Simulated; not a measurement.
Program: an electronic-structure code. Geometries: PBE0-D4/def2-TZVP. ΔE: electronic, gas phase. CCSD(T)/CBS adds triple-zeta CCSD(T) − MP2 to the extrapolated MP2 energy (def2 sets, frozen cores). This one scheme is used for every species. Functionals use def2-TZVPP. One conformer a species, not always the lowest.

`C[SiH2][B](N)[AlH2]` + CH₄ → `C[SiH2][B](C)[AlH2]` + NH₃  (formal exchange of groups at a B–N bond)

```json
{"species": "`C[SiH2][B](N)[AlH2]`", "ωB97M-V energy (Eh)": "-655.00415"}
{"species": "CH₄", "ωB97M-V energy (Eh)": "-40.49280"}
{"species": "`C[SiH2][B](C)[AlH2]`", "ωB97M-V energy (Eh)": "-638.89059"}
{"species": "NH₃", "ωB97M-V energy (Eh)": "-56.55141"}
```

Problem. Work out ΔE.

Solution. ΔE = (-638.89059) + (-56.55141) − (-655.00415) − (-40.49280) = 0.05495 Eh = +1.50 eV. CCSD(T)/CBS gives +1.47 eV.

Largest T1 diagnostic among the species: 0.013.

In def2-TZVPP, CCSD(T) changes the Hartree–Fock value by +0.04 eV (the triples alone add +0.02 eV) and MP2 changes it by +0.06 eV.

Wall-clock times of runs on species here: CCSD(T)/def2-TZVPP single point (4 runs), 0.55 s to 18 min each. They ran on 2 to 4 threads of various AMD EPYC and Arm Neoverse processors (where recorded). Some shared hosts; development build.
